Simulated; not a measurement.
Problem. Charge is removed step by step from the 3p level of Sc, starting from [Ar] 3d1 4s2. Level of theory: scalar-relativistic Kohn-Sham, PBE, spin-unpolarised, spherical densities, finite nucleus; Fermi nuclear charge, rms radius 3.5459 fm (a radial shooting solver on a logarithmic mesh with Libxc functionals). At the starting occupation the eigenvalue is -33.625 eV. Estimate the energy to remove one whole electron from this level, the eigenvalue at the end, and how far E(n) bends from a straight line.

Solution. Delta-SCF 40.177 eV; final eigenvalue -47.253 eV; the deviation from the straight line is -1.710 eV at 0.5 electron removed, the largest on the grid computed. Slater's transition state (half an electron removed) gives 40.060 eV. Integrating minus the eigenvalue over the occupation (Janak's theorem) gives 40.184 eV. In this scalar-relativistic scheme the density is built from large components alone, so the theorem holds only approximately. The mean slope of the eigenvalue, de/dn, is 13.6 eV per electron.

Cost: 9 timed runs behind this needed 0.07 to 0.09 s of wall time each (median 0.08 s), on one thread (processor not recorded).
